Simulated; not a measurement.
Species: the calcium ion Ca2+. Configuration: [Ne] 3s1.5 3p6 4p0.5 (fractional occupations, a model configuration).

Calculated with a radial shooting solver on a logarithmic mesh with Libxc functionals: non-relativistic Kohn-Sham, exchange-only PBE, spin-polarised, spherical densities, point nucleus; open shells are filled with parallel spins first.

Energy parts (eV):
| part | energy |
|---|---|
| total | -18368.026 |
| kinetic | 18368.026 |
| electron-nucleus | -43171.095 |
| Hartree | 7373.597 |
| exchange | -938.553 |

Orbitals (lengths in bohr, moments of r in powers of bohr; r(max) is where P^2 peaks):
orbital  occ.  eigenvalue (eV)   r(max)     <r^2>
1s up       1        -3949.538  0.05080  0.008037
1s down     1        -3949.332  0.05081  0.008038
2s up       1        -430.8944   0.3021    0.1593
2s down     1        -430.6813   0.3022    0.1592
2p up       3        -354.8290   0.2473    0.1335
2p down     3        -354.6048   0.2474    0.1335
3s up       1         -65.4966   0.9914     1.507
3s down   0.5         -64.5641   0.9927     1.514
3p up       3         -46.5850    1.035     1.794
3p down     3         -45.7122    1.038     1.805
3d up       0         -18.9869    1.147     3.335
3d down     0         -18.2103    1.155     3.296
4s up       0         -16.3268    2.853     11.47
4p up     0.5         -12.4859    3.318     15.58

The highest occupied level is 4p up at -12.486 eV. The configuration is held as typed, so some empty levels lie below it. Summed over all electrons, <r^2> = 21.99 bohr^2, which gives a Langevin (diamagnetic) susceptibility term of -17.4 x 10^-6 cm^3/mol. Virial ratio -V/T = 2.00000. The electron density at the nucleus is 5313 e/bohr^3. The density falls to 0.001 e/bohr^3 at r = 3.72 bohr. The spin density at the nucleus is 13.66 e/bohr^3 (1s 0.11, 2s 0.04, 3s 13.51), a Fermi contact field of 716 T.

Cost: the run behind this took 0.12 s (wall time) on one thread (processor not recorded).
